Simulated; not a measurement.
`[CH3][SnH2][GaH2]` + `[F][ZnH]` → `[F][Zn][GaH2]` + `[CH3][SnH3]`  (formal exchange of groups at a Ga–Sn bond)

Gas-phase electronic energies from the program, PBE0-D4/def2-TZVP geometries. CCSD(T)/CBS is the MP2 limit (def2-TZVPP, def2-QZVPP) plus CCSD(T) − MP2 in def2-TZVPP, frozen cores. Functionals use def2-TZVPP. Elements past krypton have def2 core potentials. For Ga, Sn outer-core shells are correlated without core-valence functions, which leaves a few kJ/mol of doubt a bond. Scalar relativity is left out up to krypton.

`[CH3][SnH2][GaH2]`:

Cartesian coordinates in Å:
```
C -1.468 0.385 -0.977
Sn -0.249 -0.670 0.444
Ga 2.167 0.314 0.707
H -2.456 -0.072 -1.029
H -1.572 1.428 -0.676
H -1.006 0.348 -1.964
H -1.065 -0.653 1.955
H -0.180 -2.317 -0.038
H 2.610 1.605 -0.080
H 3.219 -0.368 1.659
```

`[F][ZnH]`:

```xyz
3

F    -0.070   -0.914    1.394
Zn    0.003    0.044   -0.068
H     0.066    0.870   -1.327
```

`[F][Zn][GaH2]`:

```xyz
5

F     2.417   -2.049    0.317
Zn    1.074   -0.910    0.140
Ga   -0.754    0.639   -0.099
H    -2.221    0.226    0.288
H    -0.516    2.094   -0.647
```

`[CH3][SnH3]`:

Cartesian coordinates in Å:
```
C 0.372 0.195 -1.071
Sn -0.319 -0.167 0.921
H 0.696 -0.740 -1.528
H 1.210 0.890 -1.054
H -0.431 0.622 -1.672
H -1.630 -1.264 0.898
H 0.939 -0.831 1.868
H -0.836 1.296 1.638
```

| level | ΔE (kJ/mol) |
| --- | --- |
| r2SCAN-D4 | -0.5 |
| r2SCANh-D4 | -0.5 |
| HF/def2-QZVPP | -10.3 |
| MP2/CBS(def2) | 3.9 |

Question: What does CCSD(T)/CBS give? (An estimate is asked.)

Answer: The calculation gave: -0.5 kJ/mol. The listed levels differ from it by 0.0, 0.0, -9.8, 4.4 kJ/mol.

Largest T1 diagnostic among the species: 0.018.

In def2-TZVPP, CCSD(T) changes the Hartree–Fock value by +10.8 kJ/mol (the triples alone add +1.2 kJ/mol) and MP2 by +15.3 kJ/mol. Leaving LDA and LC-ωPBE aside and taking each functional with its dispersion term where it has one, the values, not all of them listed here, spread over 7.3 kJ/mol, from B97M-V to PBE-QIDH. LDA lies +4.2 kJ/mol from PBE without D4. At CCSD(T), def2-SVP lies −8.5 kJ/mol from the extrapolated value and def2-TZVPP +2.3 kJ/mol.

Wall-clock times of runs on species here (3 to 10 atoms): PBE0-D4/def2-TZVPP single point (4 runs), 0.81 to 6 s each; r2SCAN-D4/def2-TZVPP single point (4 runs), 1.5 to 8.5 s each; B97M-V/def2-TZVPP single point (4 runs), 2.1 to 19 s each; CCSD(T)/def2-SVP single point (2 runs), 1 to 14 s each; MP2/def2-QZVPP single point (2 runs), 4.7 to 41 s each; CCSD(T)/def2-TZVPP single point (2 runs), 12 s to 9.9 min each. They ran on 2 threads of various AMD EPYC and Arm Neoverse processors (where recorded). Some hosts were shared with other jobs. The program was a development build.
